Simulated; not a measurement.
Reactions of `C[Si](F)(F)[SiH3]`.

Program: an electronic-structure code. Geometries: PBE0-D4/def2-TZVP. ΔE: electronic, gas phase. CCSD(T)/CBS adds triple-zeta CCSD(T) − MP2 to the extrapolated MP2 energy (def2 sets, frozen cores). This one scheme is used for every species. def2 core potentials past Kr. For In outer-core shells are correlated without core-valence functions, which leaves a few kJ/mol of doubt a bond. Each species was taken in one conformer, which may not be the lowest.

Order these by ΔE at CCSD(T)/CBS, lowest first. (Best estimate.)
A. `C[Si](F)(F)[SiH3]` + H–F → `C[Si](F)(F)F` + SiH₄
B. `C[Si](F)(F)[SiH3]` + `C=[C](F)[InH2]` → `C=[C]([SiH3])[InH2]` + `C[Si](F)(F)F`
C. `C[Si](F)(F)[SiH3]` + `F[SiH2]N[SiH3]` → `F[SiH2]N([SiH3])[SiH3]` + `C[SiH](F)F`
D. `C[Si](F)(F)[SiH3]` + `C=C` → `C=C[Si](F)(F)[SiH3]` + CH₄
E. `C[Si](F)(F)[SiH3]` + `O=CB(O)O` → `O=C[Si](F)(F)[SiH3]` + `CB(O)O`
F. `C[Si](F)(F)[SiH3]` + H–F → `F[Si](F)(F)[SiH3]` + CH₄
G. `C[Si](F)(F)[SiH3]` → `C[SiH](F)F` + `[SiH2]`
H. `C[Si](F)(F)[SiH3]` + `N=C=O` → `C[Si](F)(F)N=C=O` + SiH₄

B (-257.8 kJ/mol), A (-173.2 kJ/mol), F (-151.7 kJ/mol), H (-123.1 kJ/mol), C (-66.3 kJ/mol), D (-4.1 kJ/mol), E (+44.6 kJ/mol), G (+223.6 kJ/mol).

Largest T1 diagnostic: 0.018, for `N=C=O`.

Wall-clock times of runs on species here: PBE0-D4/def2-TZVP vibrational analysis (17 runs), 0.9 s to 3.6 min each. They ran on 2 to 4 threads of various AMD EPYC, Arm Neoverse and Intel Xeon processors (where recorded), plus one NVIDIA H100 GPU for one of the runs. Some shared hosts and GPUs; development build.
